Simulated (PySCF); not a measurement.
C4H10OSi, SMILES C=C[SiH2]OCC (GFN2-xTB optimised geometry):

```
16

Si    -1.575    -0.485     0.000
C      0.314    -0.485     0.000
C      1.088     0.466     0.500
O     -2.167    -1.312    -1.263
C     -1.972    -1.124    -2.636
C     -2.530    -2.317    -3.398
H     -2.031     0.911     0.000
H     -2.143    -1.290     1.073
H      0.801    -1.352    -0.436
H      0.672     1.352     0.951
H      2.167     0.411     0.486
H     -2.482    -0.204    -2.949
H     -0.902    -1.005    -2.850
H     -2.017    -3.225    -3.091
H     -2.394    -2.174    -4.466
H     -3.589    -2.430    -3.183
```

Level of theory: PBE0/def2-TZVP (PySCF).

Problem. What are the frontier orbital energies and the dipole moment?

Solution. HOMO-2 -8.47 eV, HOMO-1 -8.04 eV, HOMO -7.88 eV, LUMO -0.54 eV, LUMO+1 0.85 eV; dipole moment 1.37 D.

On the same geometry PBE/def2-TZVP in PySCF gives HOMO-2 -7.03 eV, HOMO-1 -6.83 eV, HOMO -6.44 eV, LUMO -1.54 eV, LUMO+1 -0.03 eV; dipole moment 1.31 D.

Meta-Löwdin charges at PBE0/def2-TZVP: Si1 0.87, C2 -0.37, C3 -0.22, O4 -0.62, C5 0.02, C6 -0.35, H7 -0.13, H8 -0.11, H9 0.12, H10 0.12, H11 0.12, H12 0.10, H13 0.09, H14 0.12, H15 0.12, H16 0.12.
